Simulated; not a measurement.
Two members of one family (Series SeX2), computed with an electronic-structure code in the gas phase. The two geometries come from different levels. Binding counts from free atoms in the multiplicity of their measured ground term, without zero-point energy. A dash marks a value that wasn't run or was left out as unsound. The structures are stationary points that may keep the symmetry of their start.

First: Se(CCH)2 (singlet, charge 0, PBE0-D4/def2-SVP geometry).

| atom | x (Å) | y (Å) | z (Å) |
| --- | --- | --- | --- |
| Se1 | 1.053 | 1.036 | 0.655 |
| C2 | -0.252 | 0.019 | 1.434 |
| C3 | -1.096 | -0.624 | 2.024 |
| H4 | -1.846 | -1.198 | 2.538 |
| C5 | 0.810 | 0.531 | -1.086 |
| C6 | 0.712 | 0.246 | -2.262 |
| H7 | 0.618 | -0.011 | -3.301 |

| level | HOMO (eV) | LUMO (eV) | gap (eV) | vertical IE (eV) | vertical triplet (eV) | binding per atom (eV) |
| --- | --- | --- | --- | --- | --- | --- |
| PBE-D4/def2-SVP | -5.51 | -1.42 | 4.09 | – | – | 4.75 |
| revPBE-D4/def2-TZVP | -5.58 | -1.58 | 4.00 | – | – | 4.56 |
| r2SCAN-D4/def2-TZVP | -5.84 | -1.47 | 4.37 | 8.52 | 3.83 | 4.50 |
| PBE0-D4/def2-SVP | -6.61 | -0.45 | 6.16 | – | – | 4.58 |
| PBE0-D4/def2-TZVP | -6.69 | -0.69 | 5.99 | 8.65 | 4.02 | 4.54 |

Second: SeMe2 (singlet, charge 0, PBE0-D4/def2-TZVP geometry).

```
atom    x (Å)    y (Å)    z (Å)
 Se1  -0.5765   0.9971  -0.5920
  C2  -1.0617  -0.8773  -0.4568
  H3  -1.2203  -1.1536   0.5849
  H4  -0.2874  -1.5011  -0.9016
  H5  -1.9914  -1.0081  -1.0097
  C6   1.0559   0.8873   0.4508
  H7   1.7657   0.2132  -0.0268
  H8   0.8357   0.5518   1.4636
  H9   1.4800   1.8908   0.4876
```

Q: What does the change do? Estimate second minus first.

A: 
```json
{"level": "PBE-D4/def2-SVP", "Δ HOMO (eV)": "0.86", "Δ LUMO (eV)": "1.36", "Δ gap (eV)": "0.50", "Δ vertical IE (eV)": "–", "Δ vertical triplet (eV)": "–", "Δ binding per atom (eV)": "-1.07"}
{"level": "revPBE-D4/def2-TZVP", "Δ HOMO (eV)": "0.78", "Δ LUMO (eV)": "1.22", "Δ gap (eV)": "0.45", "Δ vertical IE (eV)": "–", "Δ vertical triplet (eV)": "–", "Δ binding per atom (eV)": "-0.96"}
{"level": "r2SCAN-D4/def2-TZVP", "Δ HOMO (eV)": "0.76", "Δ LUMO (eV)": "1.36", "Δ gap (eV)": "0.60", "Δ vertical IE (eV)": "-0.30", "Δ vertical triplet (eV)": "0.50", "Δ binding per atom (eV)": "-0.88"}
{"level": "PBE0-D4/def2-SVP", "Δ HOMO (eV)": "0.74", "Δ LUMO (eV)": "1.33", "Δ gap (eV)": "0.59", "Δ vertical IE (eV)": "–", "Δ vertical triplet (eV)": "–", "Δ binding per atom (eV)": "-0.94"}
{"level": "PBE0-D4/def2-TZVP", "Δ HOMO (eV)": "0.69", "Δ LUMO (eV)": "1.16", "Δ gap (eV)": "0.47", "Δ vertical IE (eV)": "-0.38", "Δ vertical triplet (eV)": "0.35", "Δ binding per atom (eV)": "-0.92"}
```

Wall time of the runs: PBE-D4/def2-SVP single point (2 runs, 7 to 9 atoms), 0.75 to 2.2 s each; PBE0-D4/def2-SVP single point (2 runs, 7 to 9 atoms), 1.2 to 5.5 s each; revPBE-D4/def2-TZVP single point (2 runs, 7 to 9 atoms), 2.3 to 8.6 s each; PBE0-D4/def2-SVP relaxation (7 atoms), 7.5 s; r2SCAN-D4/def2-TZVP single point (6 runs, 7 to 9 atoms), 3.4 to 14 s each; PBE0-D4/def2-TZVP single point (6 runs, 7 to 9 atoms), 3.1 to 11 s each; PBE0-D4/def2-TZVP relaxation (9 atoms), 36 s. They ran on 4 threads of Arm Neoverse V1 or Intel Xeon at 2.5 GHz. Launch command: `dft run in.yaml --threads 4 --pin off --events-out ev --progress --plain --max-ram 3916MiB`. This isn't a like-for-like benchmark. The hosts were shared, and the program was a development build.
